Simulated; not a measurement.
Reaction (formal exchange of groups at the Si–C bond): `NC[SiH3]` + `C=NBF` → `C=NB[SiH3]` + `NCF`

Program: an electronic-structure code. Geometries: PBE0-D4/def2-TZVP. ΔE: electronic, gas phase. CBS: MP2 limit from def2 TZ/QZ plus the TZ coupled-cluster correction, frozen cores. DFT in def2-TZVPP. One conformer a species, not always the lowest.

```tsv
level	ΔE (kcal/mol)
r2SCAN0-D4	33.6
SCS-MP2/def2-TZVPP	36.9
```

What does CCSD(T)/CBS give? (An estimate is asked.)

The program gave: +35.1 kcal/mol. The listed levels differ from it by -1.5, 1.8 kcal/mol.

Largest T1 diagnostic among the species: 0.017.

From r2SCAN to r2SCAN0 (25 % exact exchange), in def2-TZVPP and without D4, ΔE moves by +2.1 kcal/mol. In def2-TZVPP, CCSD(T) changes the Hartree–Fock value by −4.1 kcal/mol (the triples alone add −1.0 kcal/mol) and MP2 changes it by −1.6 kcal/mol.

CCSD(T)/CBS has its own doubt, a few kJ/mol and more with outer-core shells, so smaller differences from it don't rank the levels.

Wall times of runs on species here: PBE0-D4/def2-TZVP vibrational analysis (4 runs), 32 s to 3.7 min each. They ran on 2 threads of various Arm Neoverse and Intel Xeon processors. Shared hosts; development build.
